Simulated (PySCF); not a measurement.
H3OSi, charge -1, singlet, geometry from GFN2-xTB (a state made from the parent by changing its charge) (in this run its highest filled SCF level lies above zero, so its values depend strongly on the basis, on diffuse functions most of all); TPSS/6-31G* run with PySCF.

Input for PySCF:
```python
from pyscf import gto, scf, dft

mol = gto.M(
    atom='''
O     1.11329667   -0.00428073   -0.15043225
Si   -0.40739510    0.00156647    0.05504854
H    -1.09537136    1.34344815   -0.09927575
H    -0.89761417   -0.45334084    1.41538614
H    -1.20985646   -0.87779208   -0.88333201
''',
    basis='6-31g*',
    charge=-1,
    verbose=4,
)

mf = dft.RKS(mol)
mf.xc = 'tpss'
mf.kernel()
mf.analyze()
```

What the program printed (banner, timings and long lists left out):

```
PySCF version 2.14.0

[INPUT] verbose = 4
[INPUT] num. atoms = 5
[INPUT] num. electrons = 26
[INPUT] charge = -1
[INPUT] spin (= nelec alpha-beta = 2S) = 0
[INPUT] symmetry False subgroup None
[INPUT] Mole.unit = angstrom
[INPUT] Symbol           X                Y                Z      unit          X                Y                Z       unit  Magmom
[...]
nuclear repulsion = 58.8658218201748
number of shells = 20
number of NR pGTOs = 90
number of NR cGTOs = 38
basis = 6-31g*
ecp = {}

******** <class 'pyscf.dft.rks.RKS'> ********
method = RKS
initial guess = minao
damping factor = 0
level_shift factor = 0
DIIS = <class 'pyscf.scf.diis.CDIIS'>
diis_start_cycle = 1
diis_space = 8
diis_damp = 0
SCF conv_tol = 1e-09
SCF conv_tol_grad = None
SCF max_cycles = 50
direct_scf = True
direct_scf_tol = 1e-13
XC library pyscf.dft.libxc version 7.1.2
    S. Lehtola, C. Steigemann, M. J. T. Oliveira, and M. A. L. Marques,  SoftwareX 7, 1–5 (2018)
XC functionals = tpss
    J. Tao, J. P. Perdew, V. N. Staroverov, and G. E. Scuseria,  Phys. Rev. Lett. 91, 146401 (2003)
    J. P. Perdew, J. Tao, V. N. Staroverov, and G. E. Scuseria,  J. Chem. Phys. 120, 6898 (2004)
    J. Tao, J. P. Perdew, V. N. Staroverov, and G. E. Scuseria,  Phys. Rev. Lett. 91, 146401 (2003)
    J. P. Perdew, J. Tao, V. N. Staroverov, and G. E. Scuseria,  J. Chem. Phys. 120, 6898 (2004)
radial grids:
    Treutler-Ahlrichs [JCP 102, 346 (1995); DOI:10.1063/1.469408] (M4) radial grids

becke partition: Becke, JCP 88, 2547 (1988); DOI:10.1063/1.454033
pruning grids: <function nwchem_prune>
grids dens level: 3
symmetrized grids: False
atomic radii adjust function: <function treutler_atomic_radii_adjust>
small_rho_cutoff = 0
Set gradient conv threshold to 3.16228e-05
Initial guess from minao.
tot grids = 62688
init E= -366.451970203898
[...]
cycle= 1 E= -366.302464611846  delta_E= 0.15  |g|=  1.1  |ddm|= 1.99
[...]
cycle= 2 E= -362.564299957612  delta_E= 3.74  |g|= 3.42  |ddm|= 8.36
[...]
cycle= 3 E= -366.548944123352  delta_E= -3.98  |g|= 0.147  |ddm|= 7.98
[...]
cycle= 4 E= -366.558075114497  delta_E= -0.00913  |g|= 0.0755  |ddm|= 0.504
[...]
cycle= 5 E= -366.559917212156  delta_E= -0.00184  |g|= 0.0185  |ddm|= 0.114
[...]
cycle= 6 E= -366.560016091279  delta_E= -9.89e-05  |g|= 0.00656  |ddm|= 0.0279
[...]
cycle= 7 E= -366.560025201172  delta_E= -9.11e-06  |g|= 0.00118  |ddm|= 0.00641
[...]
cycle= 8 E= -366.560025517669  delta_E= -3.16e-07  |g|= 0.000117  |ddm|= 0.00131
[...]
cycle= 9 E= -366.560025520968  delta_E= -3.3e-09  |g|= 7.67e-06  |ddm|= 0.000173
[...]
cycle= 10 E= -366.560025520983  delta_E= -1.54e-11  |g|= 1.04e-06  |ddm|= 9e-06
[...]
Extra cycle  E= -366.560025520982  delta_E= 1.65e-12  |g|= 2.89e-06  |ddm|= 4.49e-06
converged SCF energy = -366.560025520982
**** SCF Summaries ****
Total Energy =                        -366.560025520981810
Nuclear Repulsion Energy =              58.865821820174808
One-electron Energy =                 -630.706243671790162
Two-electron Energy =                  205.280396330633550
Two-electron Coulomb Energy =          236.253593213913319
DFT Exchange-Correlation Energy =      -30.973196883279776
HOMO-LUMO gap [eV] =                     5.577452246658758
**** MO energy ****
[...]
 ** Mulliken pop on meta-lowdin orthogonal AOs  **
 ** Mulliken pop  **
[...]
 ** Mulliken atomic charges  **
charge of    0O =     -0.92976
charge of    1Si =      0.64666
charge of    2H =     -0.23897
charge of    3H =     -0.23896
charge of    4H =     -0.23897

WARN: System has nonzero charge -1; the dipole moment is origin-dependent.
Location of origin: [0. 0. 0.]

Dipole moment(X, Y, Z, Debye): -1.34052,  0.00515,  0.18114
```
